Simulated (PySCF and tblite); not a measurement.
Results of a calculation; reference values are marked as such.
Dynamics report: ligand rotation

System: [Pt(C2H4)Cl3]- (charge -1), with the starting minimum (Å):

```
 1 Pt   -1.050    0.002   -0.009
 2 C     0.961   -0.007    0.707
 3 C     0.970    0.006   -0.699
 4 H     1.123    0.921    1.262
 5 H     1.121   -0.945    1.245
 6 H     1.137   -0.923   -1.252
 7 H     1.139    0.943   -1.235
 8 Cl   -0.991    2.371    0.013
 9 Cl   -3.405    0.004   -0.025
10 Cl   -0.996   -2.368   -0.029
```

Motion: rotation of the η² ligand (C2, C3) about its axis to Pt1. Geometries: B3LYP-D3(BJ)/def2-SVP; energies: PBE/pcSseg-1 (def2-TZVP on Pt) + D3(BJ); zero-point and thermal terms from GFN2-xTB harmonic modes (soft modes blended into free rotors). Rate constants are transition-state-theory values, counting equivalent paths, without tunnelling. (PySCF 2.14 with density fitting, tblite 0.8.)

| point | symmetry | E(GFN2) kcal/mol | E(DFT) kcal/mol | ZPE change kcal/mol | lowest mode cm⁻¹ |
| --- | --- | --- | --- | --- | --- |
| start | C2v | 0.0 | 0.0 | 0.00 | 74 |
| saddle | C2v | 7.4 | 17.1 | -0.02 | 50i |
| end | C2v | 0.0 | 0.0 | 0.00 | 74 |

```json
{
  "Electronic barrier": "17.1 kcal/mol",
  "Barrier with zero-point energy": "17.1 kcal/mol",
  "ΔH‡ (298 K)": "16.7 kcal/mol",
  "ΔS‡ (298 K, symmetry apart)": "-3.3 cal/(mol K)",
  "Paths": "2 equivalent paths",
  "End point": "the same structure with atoms interchanged, or its mirror image",
  "Mean lifetime of the start against this motion at 298 K": "690 ms",
  "Cost": "4.8 min on 1 thread of Arm Neoverse N1, shared host (rough), peak memory 0.71 GiB, launched as `OMP_NUM_THREADS=1 python ens_run.py task.json out`"
}
```

```tsv
T/K	ΔG‡ kcal/mol	k s⁻¹
150	17.3	4×10⁻¹³
200	17.4	8.2×10⁻⁷
250	17.5	0.005
298	17.6	1.4
350	17.8	112
400	18.0	2560
500	18.3	2.1×10⁵
```

ΔG and ΔG‡ leave out symmetry numbers and mirror images; rates count paths: 2 out.

Atoms heavier than Kr carry effective core potentials. The ion is treated without a counter-ion. Spin–orbit effects of heavy atoms on shieldings are missing.
